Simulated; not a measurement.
The input (input.yaml):

```yaml
crystal:
  periodic: [false, false, false]
  atoms:
    - { symbol: Sn, position_ang: [0.0, 0.0, 0.0] }
    - { symbol: H, position_ang: [0.0, 0.0, 1.99] }
    - { symbol: O, position_ang: [1.8483, 0.0, -0.6527] }
    - { symbol: H, position_ang: [2.1646, -0.9521, -0.7693] }
    - { symbol: O, position_ang: [-0.9232, 1.5994, -0.6527] }
    - { symbol: H, position_ang: [-1.881, 1.3686, -0.8751] }
    - { symbol: O, position_ang: [-0.9232, -1.5994, -0.6527] }
    - { symbol: H, position_ang: [-1.3778, -2.065, 0.1197] }
    - { symbol: H, position_ang: [0.0, 0.0, 2.95] }
magnetization:
  spin_polarized: true
  initial_magnetization: 1
basis:
  gaussian: { orbitals: def2-SVP }
hamiltonian:
  xc: pbe
  dispersion: d4
relax:
  f_tol: 0.15
  max_steps: 25
  restrain:
    - { distance: [1, 8], at: 0.66, k: 30.0 }
    - { distance: [0, 1], at: 2.94, k: 30.0 }
output:
  orbitals: {}
```

Launched with:

```bash
$ dft run input.yaml --threads 4 --pin off --max-ram 5120MiB --backend cpu --events-out ev --progress --plain --runs-dir out
```

Hardware: 4 threads of Arm Neoverse V1, on a shared host.

Task: Roughly how long does this run take, and how much memory?

Result: 12 s, with a peak of 0.16 GiB, for 8 ionic steps.
